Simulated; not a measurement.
`FCS[SiH2]Cl` + `N[SiH2]N` → `N[SiH2]N[SiH2]Cl` + `FCS`  (ligand exchange at the Si–S bond)

Isolated molecules relaxed with PBE0-D4/def2-TZVP; ΔE leaves out vibrations. CCSD(T)/CBS is the MP2 limit (def2-TZVPP, def2-QZVPP) plus CCSD(T) − MP2 in def2-TZVPP, frozen cores. This one scheme is used for every species. DFT in def2-TZVPP. Each species was taken in one conformer, which may not be the lowest.

```csv
level,ΔE (eV)
PBE,-0.07
HF/CBS(def2),-0.28
```

Q: What does CCSD(T)/CBS give? (Best estimate.)

A: the program gave: -0.16 eV. The listed levels differ from it by 0.09, -0.12 eV.

Largest T1 diagnostic among the species: 0.011.

In def2-TZVPP, CCSD(T) changes the Hartree–Fock value by +0.07 eV (the triples alone add +0.02 eV) and MP2 changes it by +0.10 eV. From PBE to PBE0 (25 % exact exchange), in def2-TZVPP and without D4, ΔE moves by −0.03 eV.

CCSD(T)/CBS has its own doubt, a few kJ/mol and more with outer-core shells, so smaller differences from it don't rank the levels.

Wall-clock times of runs on species here: CCSD(T)/def2-TZVPP single point (4 runs), 3.8 s to 4.6 min each. They ran on 2 to 4 threads of AMD EPYC 7R13 or Arm Neoverse V1, plus one NVIDIA H100 GPU for one of the runs. Shared hosts and GPUs; development build.
